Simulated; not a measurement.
Values are calculated unless marked as measured or tabulated.
The mendelevium ion Md32+, 69 electrons, occupied as [Xe] 4f14 5d1 (the NIST ground configuration). Code: a radial shooting solver on a logarithmic mesh with Libxc functionals. Model: Dirac Kohn-Sham, LB94 model potential, spin-unpolarised, spherical densities, finite nucleus; open shells fill j = l - 1/2 first; Fermi nuclear charge, rms radius 5.89 fm (estimated from 0.836 A^(1/3) + 0.57 fm).

Spin-orbit splittings of the eigenvalues, e(l+1/2) - e(l-1/2), with zeta = 2 splitting/(2l+1) and mean radii in bohr:

[
 {"shell": "2p", "occ.": "6", "splitting (eV)": "6203", "zeta (eV)": "4135", "<r> j=l-1/2": "0.03866", "<r> j=l+1/2": "0.05021"},
 {"shell": "3p", "occ.": "6", "splitting (eV)": "1466", "zeta (eV)": "977.5", "<r> j=l-1/2": "0.1185", "<r> j=l+1/2": "0.1390"},
 {"shell": "3d", "occ.": "10", "splitting (eV)": "280.1", "zeta (eV)": "112.0", "<r> j=l-1/2": "0.1191", "<r> j=l+1/2": "0.1250"},
 {"shell": "4p", "occ.": "6", "splitting (eV)": "404.3", "zeta (eV)": "269.5", "<r> j=l-1/2": "0.2692", "<r> j=l+1/2": "0.3074"},
 {"shell": "4d", "occ.": "10", "splitting (eV)": "72.25", "zeta (eV)": "28.90", "<r> j=l-1/2": "0.2997", "<r> j=l+1/2": "0.3103"},
 {"shell": "4f", "occ.": "14", "splitting (eV)": "20.74", "zeta (eV)": "5.926", "<r> j=l-1/2": "0.2898", "<r> j=l+1/2": "0.2947"},
 {"shell": "5p", "occ.": "6", "splitting (eV)": "127.9", "zeta (eV)": "85.28", "<r> j=l-1/2": "0.5346", "<r> j=l+1/2": "0.5942"},
 {"shell": "5d", "occ.": "1", "splitting (eV)": "22.55", "zeta (eV)": "9.020", "<r> j=l-1/2": "0.6144", "<r> j=l+1/2": "0.6299"}
]

Run time: the run behind this took 0.23 s of wall time on one thread (processor not recorded).
